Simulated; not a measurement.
Breaking the Ga1–I4 bond in GaH2I (SMILES [GaH2][I]) (multiplicity 1 held, fragments rigid). Energies count from the point at 2.512 Å.
Geometry at that point (charge 0, multiplicity 1):
```xyz
4

Ga    -0.82102    -1.27597     0.21510
H     -0.27059    -2.26515     1.28726
H     -2.09923    -1.41786    -0.66637
I      0.52493     0.81581    -0.13753
```

```
level                                   energy at R = 8.039 Å (kJ/mol)  cost
--------------------------------------  ------------------------------  ----
R-HF/def2-SVP                                                    548.2     -
U-HF/def2-SVP                                                    264.7     -
R-MP2/def2-SVP                                                   425.6     -
R-SCS-MP2/def2-SVP                                               396.8     -
U-CCSD/def2-SVP                                                  328.2     -
R-CCSD(T)/def2-SVP                                               102.9     -
U-CCSD(T)/def2-SVP                                               333.5     -
R-CCSDT/def2-SVP                                                 337.9     -
R-CCSDT(Q)/def2-SVP                                              315.4     -
CASSCF(6,4)/def2-SVP                                             300.3     -
SC-NEVPT2 on CASSCF(6,4)/def2-SVP                                341.6    ×1
FIC-NEVPT4(SD) on CASSCF(6,4)/def2-SVP                           336.2    ×1
FIC-MRCISD on CASSCF(6,4)/def2-SVP                               328.3     -
FIC-MRCISD+Q on CASSCF(6,4)/def2-SVP                             332.6    ×1
```

The rows run from 102.9 (R-CCSD(T)/def2-SVP) to 548.2 kJ/mol (R-HF/def2-SVP). The R-CCSD(T) value is a failure of the method, not the bond's true energy: at 8.039 Å the closed-shell reference is poor (T1 = 0.20) and the perturbative triples overshoot, so the curve ends far too low. In def2-SVP the value moves U-HF 264.7, U-CCSD 328.2, U-CCSD(T) 333.5, a shift of 68.8 from U-HF to U-CCSD(T).

Restricted levels (R-, RO-) in cc, def2 and unpolarised 6-31G sets keep to the state of the molecule at rest. Unrestricted levels (U-) break spin symmetry where that is lower. Active spaces are followed from a long bond inwards. Curves can end on different states.

Correlated levels freeze the cores. Filled d and f shells under p-block atoms count as core.

Doubts at one or more of the structures used: a restricted determinant that unrestricted orbitals would lower (R-HF/def2-SVP, R-MP2/def2-SVP, R-SCS-MP2/def2-SVP, R-CCSD(T)/def2-SVP, R-CCSDT/def2-SVP, R-CCSDT(Q)/def2-SVP); a spin-contaminated determinant (U-HF/def2-SVP, U-CCSD/def2-SVP, U-CCSD(T)/def2-SVP); other coupled-cluster roots lie near (R-CCSD(T)/def2-SVP, R-CCSDT/def2-SVP, R-CCSDT(Q)/def2-SVP); T1 above 0.05 (R-CCSD(T)/def2-SVP, R-CCSDT/def2-SVP, R-CCSDT(Q)/def2-SVP); active orbitals that take no part (CASSCF(6,4)/def2-SVP, SC-NEVPT2 on CASSCF(6,4)/def2-SVP, FIC-NEVPT4(SD) on CASSCF(6,4)/def2-SVP, FIC-MRCISD on CASSCF(6,4)/def2-SVP, FIC-MRCISD+Q on CASSCF(6,4)/def2-SVP).

The values were computed with an electronic-structure code (Gaussian basis) for Hartree–Fock, density functionals and correlated methods. Values without a source in brackets are computed. In def2 rows elements past Kr take small-core potentials, without spin–orbit coupling.

Costs are rough ratios of core time to SC-NEVPT2 on CASSCF(6,4)/def2-SVP (about 6 s over the structures, on one shared machine); a dash marks a level with no comparable run of its own.

The program is a quantum-chemistry and plane-wave code.
